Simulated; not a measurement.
The numbers below are computed, except where a source is named.
All-electron atom: C I in [He] 2s2 3p2 (not the ground configuration). Code: a radial shooting solver on a logarithmic mesh with Libxc functionals. Model: Dirac Kohn-Sham, PBE, spin-unpolarised, spherical densities, point nucleus; open shells fill j = l - 1/2 first.

Radial electron density D(r) = 4 pi r^2 rho(r):

```
   r/bohr * D(r) (the largest magnitude, 6.22, reaches the edge; | marks zero)
  0.00834 |*
   0.0106 |*
  0.01359 | *
  0.01727 |   *
  0.02196 |    *
  0.02814 |       *
  0.03577 |           *
  0.04547 |                *
  0.05827 |                       *
  0.07408 |                                *
  0.09417 |                                         *
   0.1197 |                                                 *
   0.1534 |                                                      *
    0.195 |                                                      *
   0.2479 |                                               *
   0.3177 |                                  *
   0.4039 |                     *
   0.5134 |            *
   0.6579 |         *
   0.8364 |            *
    1.063 |              *
    1.363 |            *
    1.732 |       *
    2.202 |   *
    2.822 |  *
    3.587 |  *
     4.56 |   *
    5.843 |  *
    7.428 |*
    9.443 *
     12.1 *
    15.38 *
```

D(r) has 3 maxima, at r = 0.172, 1.10, 4.52 bohr, and minima at 0.642, 2.75 bohr, inside which lie 2.08, 4.09 electrons.

Timing: the run behind this took 0.07 s of wall time on one thread (processor not recorded).
